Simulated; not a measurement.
The numbers below are computed, except where a source is named.
La III, 55 electrons, occupied as [Kr] 4d10 5s1 5p6 5d1 4f1 (not the ground configuration).

Code: a radial shooting solver on a logarithmic mesh with Libxc functionals. Model: scalar-relativistic Kohn-Sham, LDA (Slater exchange, VWN5 correlation), spin-unpolarised, spherical densities, finite nucleus; Fermi nuclear charge, rms radius 4.855 fm.

Energy parts (hartree):
| part | energy |
|---|---|
| total | -8484.5977 |
| kinetic | 8971.5337 |
| electron-nucleus | -20519.0056 |
| Hartree | 3259.3757 |
| exchange-correlation | -196.5015 |

Orbitals (lengths in bohr, moments of r in powers of bohr; r(max) is where P^2 peaks; r(90%) holds 90 % of the orbital's charge):
| orbital | occ. | eigenvalue (hartree) | r(max) | r(90%) |
|---|---|---|---|---|
| 1s | 2 | -1422.887 | 0.01609 | 0.0452 |
| 2s | 2 | -226.8548 | 0.09103 | 0.166 |
| 2p | 6 | -203.4836 | 0.07314 | 0.153 |
| 3s | 2 | -48.74708 | 0.2607 | 0.419 |
| 3p | 6 | -41.28062 | 0.2550 | 0.425 |
| 3d | 10 | -30.52096 | 0.2099 | 0.407 |
| 4s | 2 | -10.10396 | 0.6087 | 0.943 |
| 4p | 6 | -7.67955 | 0.6361 | 1.01 |
| 4d | 10 | -4.17182 | 0.6736 | 1.16 |
| 4f | 1 | -0.56209 | 0.7635 | 2.15 |
| 5s | 1 | -1.87671 | 1.414 | 2.24 |
| 5p | 6 | -1.27347 | 1.595 | 2.63 |
| 5d | 1 | -0.54380 | 2.176 | 3.93 |

The highest occupied level is 5d at -14.798 eV. The electron density at the nucleus is 3.631e+05 e/bohr^3 (large components only). The density falls to 0.001 e/bohr^3 at r = 3.97 bohr. Summed over all electrons, <r^2> = 47.53 bohr^2, which gives a Langevin (diamagnetic) susceptibility term of -37.6 x 10^-6 cm^3/mol.

Cost: the run behind this took 0.09 s of wall time on one thread (processor not recorded).
